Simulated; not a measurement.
C₅H₅, charge +1, singlet, geometry from GFN2-xTB (a state made from the parent by changing its charge). Base run: MP2/6-311G** in the program.

The input:
Input:
```yaml
crystal:
  periodic: [false, false, false]
  atoms:
    - {symbol: C, position_ang: [-0.53205616, -0.86345666, 0.14388559]}
    - {symbol: C, position_ang: [0.60418263, -1.18011352, -0.35438501]}
    - {symbol: C, position_ang: [1.05943595, 0.25463779, -0.27272510]}
    - {symbol: C, position_ang: [0.08461013, 1.12149630, 0.09047123]}
    - {symbol: C, position_ang: [-1.19724398, 0.37659824, 0.36352611]}
    - {symbol: H, position_ang: [1.17786828, -2.03625580, -0.63843588]}
    - {symbol: H, position_ang: [2.10066614, 0.46260954, -0.46133939]}
    - {symbol: H, position_ang: [0.18898738, 2.18084087, 0.24823848]}
    - {symbol: H, position_ang: [-2.00355871, 0.58350347, -0.34606612]}
    - {symbol: H, position_ang: [-1.57753439, 0.55432895, 1.37296595]}
basis:
  gaussian:
    orbitals: 6-311G__.json
total_charge: 1
magnetization: {spin_polarized: false}
correlation: {method: mp2}
```
The basis file holds 6-311G** in the JSON format of the Basis Set Exchange.

The base run was repeated with changes; each row names its change, and settings that it needs were set with it.

```tsv
change	ΔE vs base (mEh)	MP2 correlation (Eh)	basis functions	core-seconds (rough)
base	0.000	-0.66219	120	2
accuracy = high	-0.003	-0.66219	120	7
method = bccd	(withheld)	-0.66219	120	20
lower_state_search = off	0.000	-0.66219	120	2
reference functional = pbe0	-28.806	-	120	6
method = ccsd	(withheld)	-0.66219	120	10
method = ccsd_t	-73.086	-0.66219	120	30
method = bccd_t	-73.347	-0.66219	120	40
electrons = all	(withheld)	(withheld)	120	3
fitting = cc-pVTZ-JKFIT (mean field), cc-pVTZ-RIFIT (correlation)	0.128	-0.66214	120	2
```

Task: Some entries are withheld; supply them.

Result: 
- method = bccd, ΔE vs base (mEh): -36.758
- method = ccsd, ΔE vs base (mEh): -38.507
- electrons = all, ΔE vs base (mEh): -93.865
- electrons = all, MP2 correlation (Eh): -0.75605
